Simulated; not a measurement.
Cf XXXIX, 60 electrons, occupied as [Kr] 4d10 4f14. All-electron calculation, scalar-relativistic Kohn-Sham, PBEsol, spin-polarised, spherical densities, finite nucleus; Fermi nuclear charge, rms radius 5.84 fm (estimated from 0.836 A^(1/3) + 0.57 fm). Program: a radial shooting solver on a logarithmic mesh with Libxc functionals.

Normalised radial functions P(r) = r R(r), r in bohr:

```
   r/bohr * 4p (the largest magnitude, 1.95, reaches the edge; | marks zero)
0.0005131                             *
0.0007354                             *
 0.001054                             *
 0.001523                             *
 0.002183                             |*
 0.003129                             |*
 0.004485                             | *
 0.006479                             |  *
 0.009287                             |     *
  0.01331                             |       *
  0.01908                             |          *
  0.02757                             |            *
  0.03951                             |        *
  0.05664                            *|
  0.08118               *             |
   0.1173             *               |
   0.1681                             | *
    0.241                             |                        *
   0.3454                             |                          *
    0.499                             |          *
   0.7153                             | *
    1.025                             *
```

4p: eigenvalue -2529.6 eV, 2 radial nodes at r = 0.0556, 0.165 bohr, <r> = 0.309 bohr, 90 % of the charge inside 0.444 bohr.

The run behind this needed 0.19 s of wall time on one thread (processor not recorded).
